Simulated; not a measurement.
A set of 12 reactions (substitution), with CCSD(T)/CBS values in kJ/mol:

| reaction | ΔE |
| --- | --- |
| `[F][Zn][CH2]S` + `C=C=N` → `C=C=NCS` + `[F][ZnH]` | 40.3 |
| `C[SiH2]CC=S` + `C=N` → `C=NC[SiH2]C` + `C=S` | 49.7 |
| `ClCC1=CN1` + HCl → `ClCCl` + `C1=CN1` | 55.9 |
| `Cc1ccc(S(C)(=O)=O)cc1` + `[OH][GaH][SeH]` → `C[O][GaH][SeH]` + `CS(=O)(=O)c1ccccc1` | 72.0 |
| `N[SiH2]C[SiH2]Cl` + CH₃NH₂ → `CNC[SiH2]Cl` + `N[SiH3]` | 96.7 |
| `BC1C[SiH2][SiH2]1` + H–F → `FC1C[SiH2][SiH2]1` + BH₃ | 111.6 |
| `N#CB(F)F` + `OBO` → `N#COBO` + `FBF` | 127.0 |
| `OCC[SiH2]Cl` + HCl → `ClC[SiH2]Cl` + CH₃OH | 40.6 |
| `C[CH](F)[SnH2][F]` + `NC(F)S` → `CSC(N)F` + `F[CH2][SnH2][F]` | 4.8 |
| `CO[SiH](F)S` + `C[SiH](S)S` → `CS[SiH](C)S` + `O[SiH](F)S` | -49.8 |
| `N[C](=O)[GeH2][Cl]` + CH₃NH₂ → `CNC(N)=O` + `[Cl][GeH3]` | -28.2 |
| `CC(=O)O` + `NBO` → `CNBO` + `O=CO` | 65.8 |

Computed with an electronic-structure code on PBE0-D4/def2-TZVP structures; ΔE is electronic, products minus reactants. CCSD(T)/CBS is the MP2 limit (def2-TZVPP, def2-QZVPP) plus CCSD(T) − MP2 in def2-TZVPP, frozen cores. This one scheme is used for every species. DFT in def2-TZVPP. B3LYP here is the variant with VWN-RPA as its local correlation; programs differ in this. def2 core potentials past Kr. For Ga, Ge, Se, Sn outer-core shells are correlated without core-valence functions, which leaves a few kJ/mol of doubt a bond. Scalar relativity is left out up to krypton. Each species was taken in one conformer, which may not be the lowest.

**Question.** Give the mean, mean absolute and largest difference (level minus CCSD(T)/CBS, kJ/mol) for: r2SCAN-D4, B3LYP-D4, ωB97X-V, ωB97M-V, B2PLYP, PBE, r2SCAN, PBE0, B3LYP, SCS-MP2/def2-TZVPP, HF/def2-QZVPP, HF/CBS(def2), MP2/CBS(def2), CCSD/CBS(def2). (Best estimate.)

**Answer.** The calculation gave: 
```json
{"level": "r2SCAN-D4", "mean": "-1.3", "mean absolute": "3.6", "largest": "-10.9"}
{"level": "B3LYP-D4", "mean": "-4.8", "mean absolute": "6.1", "largest": "-21.4"}
{"level": "ωB97X-V", "mean": "-5.0", "mean absolute": "6.0", "largest": "-20.1"}
{"level": "ωB97M-V", "mean": "-2.3", "mean absolute": "3.0", "largest": "-10.6"}
{"level": "B2PLYP", "mean": "-3.8", "mean absolute": "4.9", "largest": "-18.5"}
{"level": "PBE", "mean": "-3.2", "mean absolute": "4.1", "largest": "-14.8"}
{"level": "r2SCAN", "mean": "-1.6", "mean absolute": "3.7", "largest": "-10.8"}
{"level": "PBE0", "mean": "-2.6", "mean absolute": "3.5", "largest": "-13.4"}
{"level": "B3LYP", "mean": "-6.4", "mean absolute": "8.1", "largest": "-31.4"}
{"level": "SCS-MP2/def2-TZVPP", "mean": "-2.0", "mean absolute": "3.2", "largest": "-8.7"}
{"level": "HF/def2-QZVPP", "mean": "-10.7", "mean absolute": "14.1", "largest": "-58.7"}
{"level": "HF/CBS(def2)", "mean": "-10.7", "mean absolute": "14.1", "largest": "-58.5"}
{"level": "MP2/CBS(def2)", "mean": "3.1", "mean absolute": "4.7", "largest": "18.1"}
{"level": "CCSD/CBS(def2)", "mean": "-0.8", "mean absolute": "1.4", "largest": "-6.9"}
```

The largest T1 diagnostic in the set is 0.018, for `[F][ZnH]` (customary mark 0.02).

CCSD(T)/CBS is a level of theory with its own doubt, and the functionals carry their triple-zeta basis error, so these figures describe this set and don't rank the functionals.

Wall-clock times of runs on species here (2 to 21 atoms): PBE0-D4/def2-TZVPP single point (46 runs), 0.15 to 8.5 s each on 2 to 4 threads, plus one NVIDIA H100 GPU for 2 of the runs; r2SCAN-D4/def2-TZVPP single point (46 runs), 0.5 to 11 s each on 2 to 4 threads, plus one NVIDIA H100 GPU for 2 of the runs; wB97X-V/def2-TZVPP single point (46 runs), 0.4 to 17 s each on 2 to 4 threads, plus one NVIDIA H100 GPU for 2 of the runs; PBE0-D4/def2-TZVP relaxation (46 runs), 0.65 to 87 s each on 2 to 4 threads, plus one NVIDIA H100 GPU for 2 of the runs; CCSD(T)/def2-QZVPP single point (13 runs), 0.75 s to 8 min each on 2 to 4 threads, plus one NVIDIA H100 GPU for 2 of the runs; CCSD(T)/def2-TZVPP single point (44 runs), 0.25 s to 13 min each on 2 to 4 threads, plus one NVIDIA H100 GPU for 2 of the runs. They ran on various AMD EPYC, Arm Neoverse and Intel Xeon processors (where recorded). Some hosts and some GPUs were shared, so the times are rough. The program was a development build.
